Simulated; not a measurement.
Two spin states of each member, CXY, Y = silyl. Isolated molecules, 0 K electronic values unless said otherwise. Strings in code marks are SMILES.

Quantity: adiabatic spin-state energy, in kJ/mol.

Level 1: frozen-core fic-MRCISD+Q@CASSCF(2e,2o)/cc-pVTZ // PBE0-D3(BJ)/def2-TZVP
Level 2: frozen-core fic-MRCISD+Q@CASSCF(6e,6o)/cc-pVTZ // PBE0-D3(BJ)/def2-TZVP
Level 3: CAM-B3LYP/cc-pVTZ // PBE0-D3(BJ)/def2-TZVP
Level 4: PBE/cc-pVTZ // PBE0-D3(BJ)/def2-TZVP

```json
[
 {"species": "`N#C[C][SiH3]`: multiplicity 3 minus multiplicity 1", "level 1": "___", "level 2": "-91.0", "level 3": "-100.3", "level 4": "-88.8"},
 {"species": "`[C-]#[N+][C][SiH3]`: multiplicity 3 minus multiplicity 1", "level 1": "-35.06", "level 2": "-48.7", "level 3": "___", "level 4": "___"},
 {"species": "`C#C[C][SiH3]`: multiplicity 3 minus multiplicity 1", "level 1": "-40.47", "level 2": "-56.5", "level 3": "-71.7", "level 4": "-63.7"}
]
```

Task: Complete the blanks.

Result: 
- `N#C[C][SiH3]`: multiplicity 3 minus multiplicity 1, level 1: -71.2
- `[C-]#[N+][C][SiH3]`: multiplicity 3 minus multiplicity 1, level 3: -60.2
- `[C-]#[N+][C][SiH3]`: multiplicity 3 minus multiplicity 1, level 4: -58.4
